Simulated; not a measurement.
Input (LC-wPBE/def2-TZVPD):

Input:
```yaml
crystal:
  periodic: [false, false, false]
  atoms:
    - {symbol: P, position_ang: [0.05723658, 0.01068448, -0.39752192]}
    - {symbol: O, position_ang: [-0.14842036, -0.02770597, 1.03081540]}
    - {symbol: H, position_ang: [1.29230879, 0.38539804, -0.96991434]}
    - {symbol: H, position_ang: [-0.96349456, -0.32401754, -1.31378017]}
basis:
  gaussian:
    orbitals: def2-TZVPD
hamiltonian:
  xc: {name: LC-wPBE}
total_charge: 1
output: {forces: true}
```

Output:

```
Functional definition: LC-wPBE
integrals: 0.03 GiB planned
561 factors; their error is unknown
integrals: 0.06 GiB planned
227 factors; integrals over basis functions are off by at most 9.0e-5 eV
mean field: 0.26 GiB planned
mean field evaluation 1: about -11339.9746 eV, gradient 9.5e1 eV
mean field evaluation 2: about -11296.6730 eV, gradient 1.7e2 eV
mean field evaluation 4: about -11355.3677 eV, gradient 2.6e0 eV
mean field evaluation 8: about -11355.3817 eV, gradient 1.2e-1 eV
mean field evaluation 16: about -11355.3633 eV, gradient 2.8e-5 eV
mean field -11355.36329533 eV, -417.3019041617 hartree, gradient 2.8e-5 eV, S^2 0.000000; 0 other end points of the search recorded, 0 dependent functions left out
the calculation of the forces begins
reference -11355.36329533 eV, -417.3019041619 hartree; 12, 12 occupied and 89, 89 virtual orbitals, 561 factors
Total energy: -11355.36329533 eV, -417.3019041619 hartree
Atom 0 at     0.057237     0.010684    -0.397522 Å, force    -0.103803    -0.019377     0.720934 eV/Å
Atom 1 at    -0.148420    -0.027706     1.030815 Å, force     0.116261     0.021703    -0.807462 eV/Å
Atom 2 at     1.292309     0.385398    -0.969914 Å, force    -0.051095    -0.015272     0.036425 eV/Å
Atom 3 at    -0.963495    -0.324018    -1.313780 Å, force     0.038637     0.012947     0.050103 eV/Å
Dipole moment:     0.143117     0.026716    -0.993982 e Å
```

It need not be the lowest isomer of its formula.
